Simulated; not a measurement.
Results at the PBE0-D4/def2-TZVP geometry: HOMO–LUMO gap (PBE/def2-TZVPP) 4.64 eV; HOMO–LUMO gap (PBE0/def2-TZVPP) 7.04 eV; HOMO energy (ωB97M-V/def2-TZVPP) -9.96 eV.

Each molecule was computed in one conformer, which needn't be the lowest.

Question: Which molecule gave them?
A. `C[O][Ga]([SH])[O]C`
B. `[SiH3][GaH2]`
C. `[OH][Ga]([OH])[OH]`
D. `[F][GaH][F]`

Answer: A. The others give `[OH][Ga]([OH])[OH]`: 5.38, 8.07, -11.45; `[SiH3][GaH2]`: 3.63, 5.49, -9.66; `[F][GaH][F]`: 6.53, 9.02, -12.73.

Wall-clock times of runs on species here: PBE0-D4/def2-TZVP vibrational analysis (3 runs), 9 to 92 s each. They ran on 2 to 4 threads of AMD EPYC 7R13 or Arm Neoverse V2 (where recorded). Some shared hosts; development build.
